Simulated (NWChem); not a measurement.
System: C2H4FNOSi; SMILES FC[Si@H]1N=CO1

Parts of the log:

```
             Northwest Computational Chemistry Package (NWChem) 7.3.0
             --------------------------------------------------------

 C1  symmetry detected

                             Geometry "geometry" -> ""
                             -------------------------

 Output coordinates in angstroms (scale by  1.889725989 to convert to a.u.)

  No.       Tag          Charge          X              Y              Z
 ---- ---------------- ---------- -------------- -------------- --------------
    1 F                    9.0000    -0.18366627    -2.61430055    -0.03764284
    2 C                    6.0000     0.32956016    -1.48775217     0.56479968
    3 Si                  14.0000    -0.08367709     0.04851788    -0.48576409
    4 N                    7.0000    -1.14558416     1.30258309     0.18320327
    5 C                    6.0000    -0.08220866     2.00308418     0.32797379
    6 O                    8.0000     1.01285847     1.35804935    -0.06438296
    7 H                    1.0000    -0.10238828    -1.44849760     1.56830296
    8 H                    1.0000     1.40806303    -1.64633571     0.64787734
    9 H                    1.0000    -0.03591439    -0.13575706    -1.91775650
   10 H                    1.0000    -0.01317234     3.00557650     0.71705899

 Effective nuclear repulsion energy (a.u.)     293.3173886686

                                Z-matrix (autoz)
                                --------

 Units are Angstrom for bonds and degrees for angles

      Type          Name      I     J     K     L     M      Value
      ----------- --------  ----- ----- ----- ----- ----- ----------
    1 Stretch                  1     2                       1.37675
    2 Stretch                  2     3                       1.90646
    3 Stretch                  2     7                       1.09322
    4 Stretch                  2     8                       1.09326
    5 Stretch                  3     4                       1.77422
    6 Stretch                  3     5                       2.11719
    7 Stretch                  3     6                       1.75921
    8 Stretch                  3     9                       1.44459
    9 Stretch                  4     5                       1.28157
   10 Stretch                  5     6                       1.33011
   11 Stretch                  5    10                       1.07756
   12 Bend                     1     2     3               109.72118
   13 Bend                     1     2     7               106.48477
   14 Bend                     1     2     8               106.39791
   15 Bend                     2     3     4               119.44170
   16 Bend                     2     3     5               122.13938
   17 Bend                     2     3     6               109.43542
   18 Bend                     2     3     9               115.86746
   19 Bend                     3     2     7               113.03243
   20 Bend                     3     2     8               111.87576
   21 Bend                     3     4     5                86.11937
   22 Bend                     3     5     4                56.72880
   23 Bend                     3     5     6                55.90935
   24 Bend                     3     6     5                85.32399
   25 Bend                     4     3     5                37.15183
   26 Bend                     4     3     6                75.91263
   27 Bend                     4     3     9               118.92830
   28 Bend                     4     5     6               112.62685
   29 Bend                     4     5    10               127.04647
   30 Bend                     5     3     6                38.76667
   31 Bend                     5     3     9               119.91647
   32 Bend                     6     3     9               108.16692
   33 Bend                     6     5    10               120.32667
   34 Bend                     7     2     8               108.97981
   35 Torsion                  1     2     3     4         115.61279
   36 Torsion                  1     2     3     5         159.03869
   37 Torsion                  1     2     3     6        -159.96665
   38 Torsion                  1     2     3     9         -37.38307
   39 Torsion                  2     3     4     5         105.46115
   40 Torsion                  2     3     5     4         -97.58819
   41 Torsion                  2     3     5     6          81.09830
   42 Torsion                  3     2     5    10        -171.48790
   43 Torsion                  2     3     6     5        -117.48801
   44 Torsion                  3     4     5     6          -1.17847
   45 Torsion                  3     4     5    10         178.85038
   46 Torsion                  3     6     5     4           1.18976
   47 Torsion                  3     6     5    10        -178.83691
   48 Torsion                  4     3     2     7          -3.06955
   49 Torsion                  4     3     2     8        -126.54138
   50 Torsion                  4     3     5     6         178.68649
   51 Torsion                  4     3     6     5          -0.81782
   52 Torsion                  4     5     3     6        -178.68649
   53 Torsion                  4     5     3     9          99.47860
   54 Torsion                  5     3     2     7          40.35635
   55 Torsion                  5     3     2     8         -83.11548
   56 Torsion                  5     4     3     6           0.84791
   57 Torsion                  5     4     3     9        -102.36606
   58 Torsion                  5     6     3     9         115.44761
   59 Torsion                  6     3     2     7          81.35101
   60 Torsion                  6     3     2     8         -42.12082
   61 Torsion                  6     5     3     9         -81.83491
   62 Torsion                  7     2     3     9        -156.06541
   63 Torsion                  8     2     3     9          80.46276
   64 Torsion                  3     9     5    10         171.68947

                           NWChem Geometry Optimization
                           ----------------------------

 maximum gradient threshold         (gmax) =   0.000450
 rms gradient threshold             (grms) =   0.000300
 maximum cartesian step threshold   (xmax) =   0.001800
 rms cartesian step threshold       (xrms) =   0.001200
 fixed trust radius                (trust) =   0.300000
 source of zmatrix                         =   autoz

          -------------------
          Energy Minimization
          -------------------

 Using diagonal initial Hessian
 Scaling for Hessian diagonals: bonds = 1.00  angles = 0.25  torsions = 0.10

          --------
          Step   0

                                 NWChem DFT Module
                                 -----------------

 Summary of "ao basis" -> "ao basis" (spherical)
 ------------------------------------------------------------------------------
       Tag                 Description            Shells   Functions and Types
 ---------------- ------------------------------  ------  ---------------------
 F                          def2-svp                 6       14   3s2p1d
 C                          def2-svp                 6       14   3s2p1d
 Si                         def2-svp                 8       18   4s3p1d
 N                          def2-svp                 6       14   3s2p1d
 O                          def2-svp                 6       14   3s2p1d
 H                          def2-svp                 3        5   2s1p

            General Information
            -------------------
          SCF calculation type: DFT
          Wavefunction type:  closed shell.
          No. of atoms     :    10
          No. of electrons :    54
           Alpha electrons :    27
            Beta electrons :    27
          Charge           :     0
          Spin multiplicity:     1
          Use of symmetry is: off; symmetry adaption is: off
          Maximum number of iterations: 150
          AO basis - number of functions:   108
                     number of shells:    50
          Convergence on energy requested:  1.00D-06
          Convergence on density requested:  1.00D-05
          Convergence on gradient requested:  5.00D-04

              XC Information
              --------------
                         PBE0 Method XC Functional
                     Hartree-Fock (Exact) Exchange  0.250
          PerdewBurkeErnzerhof Exchange Functional  0.750
            Perdew 1991 LDA Correlation Functional  1.000 local
           PerdewBurkeErnz. Correlation Functional  1.000 non-local

             Grid Information
             ----------------
          Grid used for XC integration:  medium
          Radial quadrature: Mura-Knowles
          Angular quadrature: Lebedev.
          Tag              B.-S. Rad. Rad. Pts. Rad. Cut. Ang. Pts.
          ---              ---------- --------- --------- ---------
          F                   0.50       49          13.0       434
          C                   0.70       49          11.0       434
          Si                  1.10       88          10.0       590
          N                   0.65       49          11.0       434
          O                   0.60       49          10.0       434
          H                   0.35       45          12.0       434
          Grid pruning is: on
          Number of quadrature shells:   513
          Spatial weights used:  Erf1

      Superposition of Atomic Density Guess
      -------------------------------------

 Sum of atomic energies:        -594.21312826

      Non-variational initial energy
      ------------------------------

 Total energy =    -597.007203
 1-e energy   =   -1402.770258
 2-e energy   =     512.445666
 HOMO         =      -0.336398
 LUMO         =       0.017877

   convergence    iter        energy       DeltaE   RMS-Dens  Diis-err
 ---------------- ----- ----------------- --------- --------- ---------
 d= 0,ls=0.0,diis     1   -596.9911900690 -8.90D+02  1.53D-02  1.22D+00
 d= 0,ls=0.0,diis     2   -596.8925154224  9.87D-02  8.91D-03  2.34D+00
 d= 0,ls=0.0,diis     3   -597.1308432703 -2.38D-01  2.36D-03  6.08D-02
 d= 0,ls=0.0,diis     4   -597.1330698855 -2.23D-03  1.14D-03  4.50D-02
 d= 0,ls=0.0,diis     5   -597.1375994799 -4.53D-03  2.14D-04  7.57D-04
  Resetting Diis
 d= 0,ls=0.0,diis     6   -597.1376761827 -7.67D-05  4.35D-05  2.28D-05
 d= 0,ls=0.0,diis     7   -597.1376787805 -2.60D-06  2.65D-05  3.43D-06
 d= 0,ls=0.0,diis     8   -597.1376785981  1.82D-07  1.41D-05  4.87D-06
 d= 0,ls=0.0,diis     9   -597.1376792179 -6.20D-07  1.50D-06  5.71D-08

         Total DFT energy =     -597.137679217894
      One electron energy =    -1406.107969811220
           Coulomb energy =      574.508233306434
    Exchange-Corr. energy =      -58.855331381725
 Nuclear repulsion energy =      293.317388668617

 Numeric. integr. density =       54.000003699834

                       DFT Final Molecular Orbital Analysis
                       ------------------------------------

 Vector   25  Occ=2.000000D+00  E=-3.342249D-01
              MO Center=  1.0D-01, -1.0D+00,  1.3D-01, r^2= 3.4D+00
   Bfn.  Coefficient  Atom+Function         Bfn.  Coefficient  Atom+Function
  ----- ------------  ---------------      ----- ------------  ---------------
     6     -0.274992   1 F  pz                5      0.253189   1 F  py
    19      0.232505   2 C  py               20     -0.230282   2 C  pz
    37     -0.214877   3 Si py                9      0.201260   1 F  pz
     8     -0.196254   1 F  py               79      0.178776   6 O  py
    17      0.148925   2 C  s                 4     -0.133001   1 F  px

[...]

      ----------------------
      Optimization converged
      ----------------------

  Step       Energy      Delta E   Gmax     Grms     Xrms     Xmax
  ---- ---------------- -------- -------- -------- -------- --------
@   17    -597.14404458 -1.5D-07  0.00011  0.00004  0.00044  0.00106
                                     ok       ok       ok       ok

                                Z-matrix (autoz)
                                --------

 Units are Angstrom for bonds and degrees for angles

[...]

 Rotational Constants
 --------------------
 A=   0.273483 cm-1  (  0.393472 K)
 B=   0.059930 cm-1  (  0.086224 K)
 C=   0.055147 cm-1  (  0.079343 K)

 Temperature                      =   298.15K
 frequency scaling parameter      =   1.0000

 Zero-Point correction to Energy  =   40.195 kcal/mol  (  0.064054 au)
 Thermal correction to Energy     =   44.279 kcal/mol  (  0.070563 au)
 Thermal correction to Enthalpy   =   44.871 kcal/mol  (  0.071507 au)

 Total Entropy                    =   81.450 cal/mol-K
   - Translational                =   39.846 cal/mol-K (mol. weight = 105.0046)
   - Rotational                   =   26.969 cal/mol-K (symmetry #  =        1)
   - Vibrational                  =   14.635 cal/mol-K

 Cv (constant volume heat capacity) =   21.633 cal/mol-K
   - Translational                  =    2.979 cal/mol-K
   - Rotational                     =    2.979 cal/mol-K
   - Vibrational                    =   15.674 cal/mol-K

[normal modes left out]

 ----------------------------------------------------------------------------
 Normal Eigenvalue ||           Projected Infra Red Intensities
  Mode   [cm**-1]  || [atomic units] [(debye/angs)**2] [(KM/mol)] [arbitrary]
 ------ ---------- || -------------- ----------------- ---------- -----------
    1       -0.000 ||    0.000997           0.023         0.972       0.291
    2       -0.000 ||    0.000231           0.005         0.225       0.068
    3       -0.000 ||    0.000182           0.004         0.177       0.053
    4       -0.000 ||    0.000164           0.004         0.160       0.048
    5       -0.000 ||    0.000022           0.001         0.021       0.006
    6        0.000 ||    0.000954           0.022         0.930       0.279
    7       56.156 ||    0.005166           0.119         5.036       1.510
    8      126.283 ||    0.004225           0.097         4.119       1.235
    9      173.710 ||    0.000493           0.011         0.481       0.144
   10      281.870 ||    0.002792           0.064         2.722       0.816
   11      419.405 ||    0.031489           0.726        30.697       9.204
   12      618.660 ||    0.038381           0.885        37.416      11.219
   13      625.476 ||    0.017427           0.402        16.989       5.094
   14      676.042 ||    0.020876           0.482        20.351       6.102
   15      737.429 ||    0.023816           0.549        23.217       6.961
   16      772.712 ||    0.071612           1.652        69.811      20.932
   17      865.186 ||    0.160558           3.704       156.520      46.931
   18      961.102 ||    0.074264           1.713        72.396      21.707
   19     1006.215 ||    0.010435           0.241        10.172       3.050
   20     1104.467 ||    0.063831           1.473        62.226      18.658
   21     1149.276 ||    0.177896           4.104       173.422      51.999
   22     1239.165 ||    0.005537           0.128         5.398       1.618
   23     1305.072 ||    0.007387           0.170         7.201       2.159
   24     1314.537 ||    0.006290           0.145         6.132       1.838
   25     1446.895 ||    0.007395           0.171         7.209       2.162
   26     1636.002 ||    0.156351           3.607       152.419      45.701
   27     2294.403 ||    0.096375           2.223        93.951      28.170
   28     3049.485 ||    0.009665           0.223         9.422       2.825
   29     3118.435 ||    0.006259           0.144         6.101       1.829
   30     3152.046 ||    0.025274           0.583        24.638       7.388
 ----------------------------------------------------------------------------
```

Level: PBE0/def2-SVP. 

Reconstruct the input file.

One answer among several that fit: the input that was run:
```
start job
memory heap 200 mb stack 900 mb global 1100 mb
geometry units angstroms
  F     -2.488134    -0.611891    -0.426221
  C     -1.529005     0.372423    -0.344691
  Si     0.105786    -0.373486     0.292218
  N      1.530416    -0.383046    -0.765223
  C      1.974461     0.568157    -0.030060
  O      1.123923     0.909684     0.933854
  H     -1.441177     0.803627    -1.345435
  H     -1.922958     1.131578     0.336267
  H     -0.020328    -1.396843     1.303987
  H      2.919243     1.077108    -0.127528
end
basis spherical
  * library def2-svp
end
dft
  xc pbe0
  iterations 150
end
driver
  maxiter 120
end
task dft optimize
task dft freq
```
